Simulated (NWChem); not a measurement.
```tsv
	SMILES	formula	geometry optimised at
A	C[Te]C	C2H6Te	PBE0/def2-SVP
B	CBC	C2H7B	B3LYP/6-31G* (spherical d)
C	C=C[Si](F)(F)F	C2H3F3Si	PBE0/def2-SVP
D	C1(=O)OC[Si@H]1F	C2H3FO2Si	PBE-D3(BJ)/def2-SVP
```

Q: Rank by dipole moment, lowest first, as NWChem gives it at PBE/def2-SVP; def2 core potentials past Kr. Flexible species stand in one conformer each, which need not be the lowest.

A: B (0.49 D), A (1.16 D), C (2.55 D), D (3.45 D)
